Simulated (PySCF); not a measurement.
Caution: the highest occupied level lies above zero, a sign of self-interaction error and of too few diffuse functions. This triplet is an excited state, 0.36 eV above the relaxed singlet at the level frozen-core SC-NEVPT2@CASSCF(2e,2o)/aug-cc-pVTZ.

Cartesian coordinates (Å):
```xyz
7

N     -1.9302    -0.3893     0.0677
Al    -0.2962    -0.9230    -0.5504
Al     1.8530     0.3092    -0.1066
H     -2.0922     0.4348     0.6284
H     -2.7993    -0.8711    -0.0983
H      2.0080     1.6802     0.7583
H      3.2568    -0.2407    -0.6990
```
Charge -1, spin multiplicity 3.

**Question.** Give the highest occupied spin orbital and total energy at the level PBE0-D3(BJ)/def2-TZVPD in PySCF.

**Answer.** 
```
Property                              Value
-----------------------------  ------------
highest occupied spin orbital       0.37 eV
total energy                   -541.7760 Ha
```
